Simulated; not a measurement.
All-electron atom: the radium ion Ra3+ in [Hg] 6p5. Calculated with a radial shooting solver on a logarithmic mesh with Libxc functionals: scalar-relativistic Kohn-Sham, PBEsol, spin-polarised, spherical densities, point nucleus; open shells are filled with parallel spins first (spin-orbit coupling, left out, can overturn this in heavy ions).

X-ray form factor f0, the Fourier transform of the density (f0(0) = 85):

sin(theta)/lambda (1/angstrom),f0 (electrons)
0.05,84.078
0.1,81.528
0.15,77.889
0.2,73.767
0.25,69.634
0.3,65.740
0.4,58.879
0.5,53.017
0.6,47.899
0.8,39.602
1,33.347
1.25,27.255
1.5,22.498
2,16.531

Timing: the run behind this took 0.42 s of wall time on one thread (processor not recorded).
